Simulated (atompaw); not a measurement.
## Scattering properties, PAW (atompaw) potential for tungsten (W)

| Property | Result |
| --- | --- |
| Element | tungsten (W) |
| Generator | atompaw 4.2.0.5 |
| Type | PAW |
| Functional | PBE |
| Relativity | scalar-relativistic |
| Frozen core | [Xe] |
| Valence charge | 20 |
| Reference configuration | 4f14 5d4 6s2 6p0 |
| Partial waves | 6s (bound): rc 3.00 bohr; 6s channel at 0.2 Ry: rc 3.00 bohr; 6p (bound, empty): rc 3.00 bohr; 6p channel at 0.55 Ry: rc 3.00 bohr; 5d (bound): rc 3.00 bohr; 5d channel at 0.45 Ry: rc 2.20 bohr; 4f (bound): rc 0.70 bohr; 4f channel at -0.7 Ry: rc 0.70 bohr |
| Local potential | troulliermartins scheme with l = 4 at 0.5 Ry, radius 2.75 bohr |
| Core correction | smooth core density matched at 1.80 bohr |
| Augmentation charge | sinc compensation charge, radius 2.80 bohr; PAW radius 3.00 bohr; waves and projectors: custom rrkj vanderbiltortho |

The phase is arctan(r·u′/u) with u = r·R(r), unwrapped; energies in Ry, scanned from -4 to 5 Ry. A pole is an energy at which the radial function vanishes at the test radius. The pseudo phase is shifted by a multiple of π to meet the all-electron one at the reference energy, and phase errors are pseudo minus all-electron; the curves can meet again beyond the range given. Levels narrower than the energy grid can be missing from the lists of poles. n/a: not evaluated, since a narrow level or a reset projector energy made the automatic matching unsafe.

For each channel, where are the poles, and over which energies does the pseudopotential scatter like the atom?

```tsv
channel	radius (bohr)	reference energy (Ry)	poles, all-electron	poles, pseudo	unbroken range about the reference energy with phases within 0.05 rad	phase error 1 Ry above the reference energy (rad)
s	3.01	-0.42	1.03	0.89, 1.05	below 0.9	-0.000
p	3.01	-0.10	-3.14, 2.32	2.50	n/a	n/a
d	3.01	-0.33	0.00, 4.63	0.00, 4.94	below 2.0	+0.000
f	3.01	-2.44	-2.43, 2.94	-2.44, 2.87	below 3.7	+0.000
```

Phases in the d channel:

| E (Ry) | all-electron | pseudo |
| --- | --- | --- |
| -4.00 | 1.402 | 1.402 |
| -3.52 | 1.390 | 1.391 |
| -3.04 | 1.375 | 1.376 |
| -2.56 | 1.356 | 1.356 |
| -2.08 | 1.328 | 1.329 |
| -1.60 | 1.284 | 1.285 |
| -1.12 | 1.193 | 1.194 |
| -0.64 | 0.783 | 0.783 |
| -0.16 | -1.421 | -1.421 |
| 0.32 | -1.711 | -1.711 |
| 0.80 | -1.853 | -1.853 |
| 1.28 | -2.056 | -2.054 |
| 1.76 | -2.627 | -2.605 |
| 2.24 | -3.874 | -3.828 |
| 2.72 | -4.366 | -4.341 |
| 3.20 | -4.534 | -4.515 |
| 3.68 | -4.618 | -4.601 |
| 4.16 | -4.673 | -4.654 |
| 4.64 | -4.713 | -4.693 |

The atompaw run behind this needed 20 s on one thread (processor not recorded).
